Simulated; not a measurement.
Q: Valence configurations of Cf+ (all share [Rn]). Calculated with a radial shooting solver on a logarithmic mesh with Libxc functionals: scalar-relativistic Kohn-Sham, LDA (Slater exchange, Perdew-Wang correlation), spin-unpolarised, spherical densities, finite nucleus; Fermi nuclear charge, rms radius 5.84 fm (estimated from 0.836 A^(1/3) + 0.57 fm). Order these by energy: 5f9 7s1 7p1; 5f10 7s1; 5f8 6d2 7s1; 5f9 6d1 7s1; 5f8 6d1 7s1 7p1; 5f10.5 7s0.5; 5f10 6d1; 5f10 7p1; 5f8 7s1 7p2; 5f9 7s2.

A: From the lowest, in eV above it: 5f10.5 7s0.5 0.000; 5f10 7s1 0.232; 5f10 6d1 3.196; 5f9 7s2 3.581; 5f10 7p1 4.668; 5f9 6d1 7s1 5.909; 5f9 7s1 7p1 8.673; 5f8 6d2 7s1 14.605; 5f8 6d1 7s1 7p1 18.283; 5f8 7s1 7p2 23.093. NIST lists [Rn] 5f10 7s1 as the ground configuration; this level of theory puts 5f10.5 7s0.5 lower, by 0.232 eV. The energies are those of spherical spin-averaged densities, not of single terms.

Timing: 10 timed runs behind this needed 0.23 to 0.27 s of wall time each (median 0.25 s), on one thread (processor not recorded).
